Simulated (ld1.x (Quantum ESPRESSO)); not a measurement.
**Building the PAW potential for Se (Z = 34) (PBEsol, scalar-relativistic).**

ld1.x (Quantum ESPRESSO) 7.5 input, shortened:

```
&input
   title='Se', zed=34., rel=1, dft='PBESOL', iswitch=3,
   config='[Ar] 3d10 4s2 4p4 4d-2'
 /
 &inputp
   pseudotype=3, lpaw=.true., tm=.true., lloc=-2, rcloc=1.55,
   nlcc=.true.,
   which_augfun='BESSEL', rmatch_augfun=1.45
 /
6
4S  1  0   2.00   0.00  1.35  1.45  0.0
4S  1  0   0.00  -0.55  1.35  1.45  0.0
4P  2  1   4.00   0.00  1.50  2.00  0.0
4P  2  1   0.00   2.90  1.50  2.00  0.0
4D  3  2  -2.00  -0.20  1.80  1.90  0.0
4D  3  2  -2.00   2.30  1.80  1.90  0.0
 &test
   configts(1)='4s2 4p4'
 /
```

All-electron outer shells of the reference configuration (PBEsol, scalar-relativistic, ld1.x):

```csv
shell,level (eV),outermost node (bohr),outermost maximum (bohr)
3p,-152.76,0.21,0.50
3d,-53.12,–,0.45
4s,-17.29,0.70,1.51
4p,-6.51,0.74,1.80
```

Question: Is a potential produced?

Answer: No. ld1.x (Quantum ESPRESSO) 7.5 stopped with "new_paw_hamiltonian: negative rho": the spherical valence density built from the smooth waves and the augmentation charge turned negative at some radius.

Cost: the calculation behind this lasted 0.14 s of wall time on one thread (processor not recorded).
